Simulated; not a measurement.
Start from `[OH][AlH][CH2][SeH]` and change one atom or group to get `C[CH2][AlH][OH]`.

PBE0-D4/def2-TZVP geometries, multiplicity 1. Each molecule was computed in one conformer, which needn't be the lowest.

Scalar relativity is left out up to krypton.

```csv
property,`[OH][AlH][CH2][SeH]`
LUMO energy (PBE0/def2-TZVPP) / eV,-0.45
HOMO–LUMO gap (PBE0/def2-TZVPP) / eV,6.42
HOMO–LUMO gap (B3LYP/def2-TZVPP) / eV,5.95
HOMO energy (ωB97M-V/def2-TZVPP) / eV,-9.00
HOMO–LUMO gap (PBE/def2-TZVPP) / eV,4.41
HOMO energy (PBE0/def2-TZVPP) / eV,-6.87
```

(1) What does the change do to each property? (An estimate is asked.)

Answers

(1) Computed: 
```csv
property,`C[CH2][AlH][OH]`,shift
LUMO energy (PBE0/def2-TZVPP) / eV,-0.44,0.01
HOMO–LUMO gap (PBE0/def2-TZVPP) / eV,7.07,0.65
HOMO–LUMO gap (B3LYP/def2-TZVPP) / eV,6.65,0.70
HOMO energy (ωB97M-V/def2-TZVPP) / eV,-9.74,-0.74
HOMO–LUMO gap (PBE/def2-TZVPP) / eV,5.02,0.61
HOMO energy (PBE0/def2-TZVPP) / eV,-7.51,-0.64
```

The zero-point energy changes by 77.9 kJ/mol with +6 modes.

B3LYP here is the variant with VWN-RPA as its local correlation; programs differ in this.

Spin–orbit coupling is left out; it splits and shifts lone-pair levels of the heavy atoms by tenths of an eV.

Positive LUMOs are unbound, so they and the gaps depend on the basis.

Wall-clock times of runs on species here (9 to 11 atoms): PBE0-D4/def2-TZVPP single point (2 runs), 2.2 to 2.5 s each; B97M-V/def2-TZVPP single point (2 runs), 5.5 to 8.5 s each; PBE0-D4/def2-TZVP relaxation (2 runs), 15 to 23 s each; PBE0-D4/def2-TZVP vibrational analysis (2 runs), 1.8 to 2 min each. They ran on 2 to 4 threads of Arm Neoverse V1 (where recorded). Some hosts were shared, and the program was a development build.
